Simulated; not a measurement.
C$_{8}$H$_{14}$ClHfNO (`C[O][Hf]1234([Cl])([N](C)C)[C@H]5[C@@H]1[C@@H]2[C@@H]3[C@H]54`). Total charge 0; spin multiplicity 1. Hf: def2 effective core potential. The geometry is a stationary point of PBE0-D4/def2-TZVP. It is one conformer, not always the lowest.

```xyz
26

C     2.472    2.019    0.852
O     1.749    1.035    0.194
Hf    0.285    0.167   -0.677
Cl    0.897   -0.142   -2.980
N     0.368   -1.706    0.110
C     1.201   -2.152    1.198
C    -0.531   -2.738   -0.343
C    -1.371    1.478    0.695
C    -2.060    0.343    0.211
C    -2.169    0.469   -1.189
C    -1.565    1.691   -1.569
C    -1.080    2.316   -0.406
H     3.004    1.593    1.709
H     1.813    2.815    1.220
H     3.211    2.466    0.179
H     1.808   -3.020    0.904
H     0.604   -2.454    2.073
H     1.883   -1.360    1.512
H     0.022   -3.622   -0.691
H    -1.139   -2.395   -1.185
H    -1.217   -3.069    0.453
H    -1.115    1.672    1.727
H    -2.420   -0.482    0.808
H    -2.634   -0.239   -1.861
H    -1.469    2.059   -2.579
H    -0.548    3.255   -0.365
```

What is the dipole moment at B3LYP/def2-TZVPP? (Best estimate.)

The program gave: 3.35 D, with components (-0.89, 0.81, 3.13) D in this frame, pointing from negative to positive charge.

And with PBE, r2SCAN, ωB97M-V? (An estimate is asked.)

The program gave: PBE 3.28 D, r2SCAN 3.37 D, ωB97M-V 3.38 D.

Give the Mulliken charges with B3LYP, PBE, ωB97M-V in def2-TZVPP. (Best estimate.)

The program gave:
```
atom  B3LYP    PBE  ωB97M-V
  C1  -0.12  -0.14    -0.18
  O2  -0.37  -0.28    -0.34
 Hf3   0.79   0.56     0.67
 Cl4  -0.36  -0.34    -0.31
  N5  -0.27  -0.19    -0.28
  C6  -0.17  -0.16    -0.22
  C7  -0.17  -0.17    -0.24
  C8  -0.17  -0.13    -0.15
  C9  -0.13  -0.12    -0.14
 C10  -0.20  -0.16    -0.18
 C11  -0.16  -0.14    -0.17
 C12  -0.18  -0.15    -0.16
 H13   0.10   0.09     0.11
 H14   0.08   0.08     0.10
 H15   0.11   0.11     0.12
 H16   0.09   0.09     0.12
 H17   0.08   0.07     0.10
 H18   0.08   0.08     0.10
 H19   0.09   0.09     0.12
 H20   0.08   0.08     0.10
 H21   0.08   0.07     0.11
 H22   0.14   0.13     0.14
 H23   0.14   0.13     0.14
 H24   0.15   0.14     0.15
 H25   0.15   0.14     0.15
 H26   0.14   0.13     0.14
```

B3LYP here is the variant with VWN-RPA as its local correlation; programs differ in this.

Wall times of runs on this molecule (26 atoms): PBE0-D4/def2-TZVPP single point, 7 s; B97M-V/def2-TZVPP single point, 10 s; wB97M-V/def2-TZVPP single point, 11 s; PBE0-D4/def2-TZVP relaxation, 75 s. They ran on one NVIDIA H100 GPU, with 11 threads of AMD EPYC 7R13. The hosts were shared with other jobs. The program was a development build.
